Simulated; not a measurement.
```xyz
13

C    -1.729   -1.329   -1.634
O    -1.227   -0.801   -0.429
Mo   -0.424    0.794    0.064
O    -1.162    1.388    1.454
O    -0.597    1.904   -1.187
O     1.376    0.522    0.407
C     2.174    0.495    1.566
H    -1.102   -2.168   -1.948
H    -2.746   -1.690   -1.466
H    -1.740   -0.574   -2.425
H     3.029    1.160    1.423
H     2.539   -0.522    1.729
H     1.609    0.819    2.445
```

The species carries charge 0 and has multiplicity 1. Mo: def2 effective core potential.

(1) List the PBE/def2-TZVPP orbital energies in eV (the Gaussian-basis code of the program). (An estimate is asked.)

Results:

(1) The program gave: Occupied: -511.21, -511.21, -510.48, -510.47, -270.67, -270.67, -68.78, -43.06, -42.89, -42.72, -25.54, -25.42, -22.59, -22.33, -17.17, -17.17, -12.44, -12.35, -11.74, -11.65, -11.59, -11.45, -10.01, -9.84, -9.36, -9.17, -8.67, -7.75, -7.43, -7.33, -7.24, -7.14. Lowest empty: -2.47, -2.39, -1.56, -0.74, -0.21, -0.21, 0.42, 0.88.
